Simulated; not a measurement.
All-electron atom: neutral calcium in [Ar] 4s2. Method: scalar-relativistic Kohn-Sham, r2SCAN, spin-polarised, spherical densities, finite nucleus; meta-GGA in the generalised Kohn-Sham scheme; Fermi nuclear charge, rms radius 3.4776 fm; computed with a radial shooting solver on a logarithmic mesh with Libxc functionals.

Radial electron density D(r) = 4 pi r^2 rho(r):

| r (bohr) | D(r) (e/bohr) |
|---|---|
| 0.005671 | 1.806 |
| 0.007444 | 2.882 |
| 0.00977 | 4.498 |
| 0.01282 | 6.821 |
| 0.01683 | 9.960 |
| 0.02227 | 13.96 |
| 0.02924 | 18.17 |
| 0.03837 | 21.76 |
| 0.05037 | 23.53 |
| 0.06611 | 22.61 |
| 0.08678 | 19.64 |
| 0.1139 | 17.20 |
| 0.1495 | 18.16 |
| 0.1962 | 22.24 |
| 0.2576 | 24.67 |
| 0.3381 | 20.78 |
| 0.4438 | 12.37 |
| 0.5825 | 6.548 |
| 0.7646 | 6.519 |
| 1.004 | 7.799 |
| 1.317 | 6.132 |
| 1.743 | 2.907 |
| 2.288 | 1.084 |
| 3.003 | 0.6811 |
| 3.942 | 0.5728 |
| 5.174 | 0.3207 |
| 6.791 | 0.09721 |
| 8.914 | 0.01392 |
| 11.7 | 0.0008272 |

D(r) has 3 maxima, at r = 0.0528, 0.254, 1.00 bohr, and minima at 0.122, 0.662 bohr, inside which lie 2.15, 10.35 electrons.

Timing: the run behind this took 0.16 s on one thread (processor not recorded).
